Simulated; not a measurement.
Which isomer of C2H4AlO gives these data?

These gas-phase data were calculated for one isomer of C2H4AlO at B3LYP-D3(BJ)/def2-SVP (harmonic, unscaled wavenumbers; equilibrium rotational constants with average atomic masses):

| Property | Result |
| --- | --- |
| rotational constants | 28.98, 2.824, 2.573 GHz |
| all wavenumbers above 1500 cm⁻¹ | 3913, 3177, 3104, 3088, 1641 |

Candidates:

(1) `C[CH][O][Al]`, a doublet
(2) `C=[CH][Al][OH]`, a doublet
(3) `C1[CH2][Al][O]1`, a doublet

**Question.** Which candidate do the data belong to?

**Answer.** Candidate (2). The band at 3913 cm⁻¹ lies where the O–H stretch is expected; (1), (3) have no mode between 3300 and 4000 cm⁻¹.

The same quantities for all candidates:

|  | rotational constants (GHz) | wavenumbers above 1500 cm⁻¹ | E above the lowest, B3LYP-D3(BJ)/def2-SVP (kcal/mol) |
| --- | --- | --- | --- |
| (1) | 28.67, 2.83, 2.618 | 3161, 3117, 3012, 2954 | 0.5 |
| (2) | 28.98, 2.824, 2.573 | 3913, 3177, 3104, 3088, 1641 | 0.0 |
| (3) | 10.22, 7.576, 4.608 | 3148, 3078, 3047, 2998 | 6.7 |

Harmonic stretches to hydrogen usually lie a few per cent above observed fundamentals. Each candidate is one conformer. Open shells are spin-unrestricted. Programs: an electronic-structure code.

Run times: 6 timed runs behind this (inputs of 8 atoms) took 34 s to 2.4 min of wall time each (median 1.9 min), on 2 threads of Intel Xeon at 2.5 GHz (Skylake/Cascade Lake). Launch command: `dft run input.yaml --threads 2 --pin off --max-ram 4350MiB --events-out events.jsonl --progress --plain --runs-dir runs`. The hosts were shared, so the times are rough. The program was a development build.
